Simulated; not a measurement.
One elementary step

Start structure (MgN$_{2}$H$_{7}$Cl, closed shell), relaxed at PBE0-D4/def2-TZVP:

```
11
angstrom
Mg -0.7360 -1.6644 -0.4979
H -0.3838 -0.7961 -1.9522
Cl -1.5575 -3.5653 0.3291
H 0.2021 0.4219 0.8108
N -0.1739 -0.4654 1.1851
H 0.4339 1.0606 -1.3507
N 0.7236 1.6955 -0.6065
H -0.9519 -0.2569 1.8022
H 0.5347 -0.9015 1.7658
H 0.2074 2.5588 -0.7277
H 1.7015 1.9128 -0.7582
```

The step: MgNH₄Cl ([NH3][MgH][Cl]) + NH₃ → MgN₂H₅Cl ([NH2][Mg]([NH3])[Cl]) + H₂; bonds formed: Mg1–N7, H2–H6, H4–N7; dative contacts that become bonds: Mg1–N5; bonds broken: Mg1–H2, H4–N5, H6–N7. Computed with an electronic-structure code (basis: def2-TZVPP and def2-QZVPP); correlated methods freeze the cores. The outer core shell of Li, Na, Mg and K is correlated. The def2 sets are not built for correlating such inner shells, so the correlated values are less sure here. Extrapolation: Hartree–Fock as exp(−7.88 √X), correlation as X^−2.97. Energies below are by CCSD(T) at an estimated basis limit (MP2 extrapolated from triple and quadruple zeta, plus CCSD(T) − MP2 in triple zeta).

Problem. What are the electronic barrier and the energy of the step, from the start structure to the end structure? (To be estimated.)

Solution. Computed: Barrier 27.48 kcal/mol; step energy -3.91 kcal/mol (downhill); reverse barrier, their difference, 31.39 kcal/mol. Barrier and step energy count from the start structure, the reverse barrier from the end structure.

The saddle point: One imaginary mode of 793i cm⁻¹.
```csv
pair,start (Å),saddle (Å),end (Å)
Mg1–N5,2.14,1.99,1.90
Mg1–N7,3.66,3.25,2.16
H2–H6,2.12,1.02,0.75
H4–N7,1.98,1.07,1.01
Mg1–H2,1.73,1.87,2.47
H4–N5,1.03,1.75,3.55
H6–N7,1.02,1.32,3.28
```

Zero-point energy (harmonic, PBE0-D4): ZPE is 51.73 kcal/mol at the start and 48.34 kcal/mol at the saddle, so the barrier goes from 27.48 to 24.09 kcal/mol.

T1 diagnostic: at most 0.009.

Labels in which every atom is bracketed show which atoms are joined, not bond orders.

For scale, one of the runs: CCSD(T)/def2-TZVPP, 234 basis functions, launched by `dft run in.yaml --threads 4 --pin off --events-out ev --progress --plain --max-ram 9574MiB`. Hardware: 4 CPU threads of an Intel Xeon Platinum 8488C, shared host. Wall time 110 s; peak host memory 4.6 GiB.
